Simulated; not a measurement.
Isomer energy: PBE against B3LYP (VWN5) for 12 period-3 main-group species (kcal/mol; each level at its own relaxed geometries; where no basis is named, def2-TZVP; DFT functionals carry a dispersion term only where D3 is named).

```json
[
 {"species": "C5H10Si, singlet", "quantity": "C=C1C[Si@H]1CC (C1) above C[SiH]1CC=CC1 (Cs)", "PBE": "40.2"},
 {"species": "C2H7NSi (SMILES [H]/N=C\\[SiH2]C), singlet", "quantity": "[H]/N=[SiH]\\CC (Cs) above [H]/N=C\\[SiH2]C (C1)", "PBE": "-0.5"},
 {"species": "Al2H4O3, singlet", "quantity": "[OH][Al]([OH])[O][AlH2] (C2v) above [OH][AlH][O][AlH][OH] (C1)", "PBE": "4.5"},
 {"species": "CH4F2Si2, singlet", "quantity": "C=[SiH][SiH](F)F (Cs) above F[SiH](F)C=[SiH2] (C1)", "PBE": "7.6"},
 {"species": "CH6Si2, singlet", "quantity": "C[SiH]=[SiH2] (C1) above C1[SiH2][SiH2]1 (C2v)", "PBE": "5.7"},
 {"species": "F2H6Si3, singlet", "quantity": "F[Si](F)([SiH3])[SiH3] (C2v) above F[SiH](F)[SiH2][SiH3] (Cs)", "PBE": "3.2"},
 {"species": "F2H2Si3, singlet", "quantity": "F[Si]1=[Si](F)[SiH2]1 (C2) above F[Si]1(F)[SiH]=[SiH]1 (C2v)", "PBE": "11.6"},
 {"species": "CH7ClSi2 (SMILES C[SiH2][SiH2]Cl), singlet", "quantity": "[SiH3][SiH2]CCl (C1) above C[SiH2][SiH2]Cl (C1)", "PBE": "38.7"},
 {"species": "[H6NSi2]+, singlet", "quantity": "[NH2+]=[SiH][SiH3] (Cs) above [SiH2]=[NH+][SiH3] (Cs)", "PBE": "-1.8"},
 {"species": "Cl2H2O2Si2 (SMILES Cl[Si]1(Cl)O[SiH2]O1), singlet", "quantity": "bonds 2 Cl–Si, 1 H–O, 1 H–Si, 3 O–Si (C1) above Cl[Si]1(Cl)O[SiH2]O1 (C2v)", "PBE": "40.4"},
 {"species": "Al2H2O3, singlet", "quantity": "[O][Al][O][AlH][OH] (Cs) above [OH][Al]1[O][AlH][O]1 (Cs)", "PBE": "45.2"},
 {"species": "CH9NSi2 (SMILES [SiH3]CN[SiH3]), singlet", "quantity": "bonds 2 C–H, 2 C–Si, 3 H–N, 4 H–Si, 1 N–Si (C1) above [SiH3]CN[SiH3] (C1)", "PBE": "13.5"}
]
```

Q: In which direction, and by how much, should these PBE values differ from B3LYP (VWN5)?

A: Over these rows PBE lies above B3LYP (VWN5) in 2 and below it in 8. Mean signed difference -1.12 kcal/mol (median -0.78), mean absolute 1.57 kcal/mol. Range: -4.6 (CH9NSi2 (SMILES [SiH3]CN[SiH3]), singlet) to +2.3 (Cl2H2O2Si2 (SMILES Cl[Si]1(Cl)O[SiH2]O1), singlet); nearest: CH6Si2, singlet; F2H6Si3, singlet.

```
species                                                                                                              quantity   PBE  B3LYP (VWN5)  PBE − B3LYP (VWN5)
-------------------------------------------------  --------------------------------------------------------------------------  ----  ------------  ------------------
C5H10Si, singlet                                                                 C=C1C[Si@H]1CC (C1) above C[SiH]1CC=CC1 (Cs)  40.2          41.0                -0.7
C2H7NSi (SMILES [H]/N=C\[SiH2]C), singlet                                      [H]/N=[SiH]\CC (Cs) above [H]/N=C\[SiH2]C (C1)  -0.5           1.4                -1.9
Al2H4O3, singlet                                               [OH][Al]([OH])[O][AlH2] (C2v) above [OH][AlH][O][AlH][OH] (C1)   4.5           4.0                +0.4
CH4F2Si2, singlet                                                          C=[SiH][SiH](F)F (Cs) above F[SiH](F)C=[SiH2] (C1)   7.6          10.1                -2.5
CH6Si2, singlet                                                                C[SiH]=[SiH2] (C1) above C1[SiH2][SiH2]1 (C2v)   5.7           5.7                 0.0
F2H6Si3, singlet                                                F[Si](F)([SiH3])[SiH3] (C2v) above F[SiH](F)[SiH2][SiH3] (Cs)   3.2           3.3                 0.0
F2H2Si3, singlet                                                 F[Si]1=[Si](F)[SiH2]1 (C2) above F[Si]1(F)[SiH]=[SiH]1 (C2v)  11.6          13.0                -1.4
CH7ClSi2 (SMILES C[SiH2][SiH2]Cl), singlet                                    [SiH3][SiH2]CCl (C1) above C[SiH2][SiH2]Cl (C1)  38.7          39.5                -0.8
[H6NSi2]+, singlet                                                      [NH2+]=[SiH][SiH3] (Cs) above [SiH2]=[NH+][SiH3] (Cs)  -1.8           2.2                -4.0
Cl2H2O2Si2 (SMILES Cl[Si]1(Cl)O[SiH2]O1), singlet  bonds 2 Cl–Si, 1 H–O, 1 H–Si, 3 O–Si (C1) above Cl[Si]1(Cl)O[SiH2]O1 (C2v)  40.4          38.2                +2.3
Al2H2O3, singlet                                                    [O][Al][O][AlH][OH] (Cs) above [OH][Al]1[O][AlH][O]1 (Cs)  45.2          45.3                -0.1
CH9NSi2 (SMILES [SiH3]CN[SiH3]), singlet            bonds 2 C–H, 2 C–Si, 3 H–N, 4 H–Si, 1 N–Si (C1) above [SiH3]CN[SiH3] (C1)  13.5          18.1                -4.6
```

Energies are electronic, between relaxed structures, without zero-point terms. B3LYP (VWN5) is itself an approximate functional, so these are differences between two approximations. How the rows were picked: each rests on the lowest structure that B3LYP (VWN5) found for a species, and only if it has the bonds drawn (isomer and cluster sets apart). 52 such values of this class stand on points that pass the checks (modes over 15 cm⁻¹, clear bonding, no singlet with degenerate open orbitals and, where defined, T1 under 0.022 for singlets or 0.03 for open shells and <S²> within 0.1 of the pure value); species with a large T1 in CCSD(T) are not taken. For 41 of them PBE reaches like points (same bonds, angles within 12°, torsions within 30°, angle sums at three-coordinate atoms within 8°) that pass too; the other 11 are left out, so the spread may be understated. These 12, one a species, are a random draw from those not tabulated elsewhere. Differences are taken before rounding.
